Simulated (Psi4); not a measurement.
C$_{3}$H$_{7}$O$_{2}$, charge -1, singlet, at a GFN2-xTB geometry (a state made from the parent by changing its charge) (a gas-phase anion, which may not be bound at this level). Base run: Psi4 with CCSD(T)/6-31G.

Input for Psi4:
```
memory 2 GB

molecule mol {
-1 1
C     1.161482    1.074409   -0.013542
C     0.580902   -0.378986    0.119928
O     0.952450   -1.036895    1.184361
C    -0.990238   -0.236304    0.049198
O    -1.467246    0.336971   -1.172644
H     0.900451    1.650040    0.874144
H     2.247062    1.024744   -0.084834
H     0.761019    1.566734   -0.899474
H     0.855507   -0.890544   -0.871394
H    -1.315489    0.378829    0.901202
H    -1.413624   -1.242238    0.177075
H    -2.429437    0.357119   -1.123969
}

set {
  basis 6-31g
  reference rhf
}

energy('ccsd(t)')
print_variables()
```

Variants of this job, named by their change:

| change | ΔE vs base (mEh) | MP2 correlation (Eh) | basis functions | core-seconds (rough) |
|---|---|---|---|---|
| base | 0.000 | -0.52722 | 59 | 40 |
| method = cisd | 97.262 | -0.52722 | 59 | 10 |
| method = lccd | 10.902 | -0.52722 | 59 | 10 |
| method = fno-ccsd(t) | 0.000 | -0.52722 | 59 | 30 |
| method = mp4 | 1.535 | -0.52722 | 59 | 20 |
| method = mp2.5 | 42.308 | -0.52713 | 59 | 6 |
| cc_type = df | 0.196 | -0.52713 | 59 | 30 |
| method = dlpno-mp2 | 51.558 | -0.52694 | 59 | 8 |
| method = qcisd(t) | -0.692 | -0.52722 | 59 | 30 |
| method = mp3 | 33.247 | -0.52713 | 59 | 4 |

A gas-phase anion may not be bound at this level; its values then depend on the basis.
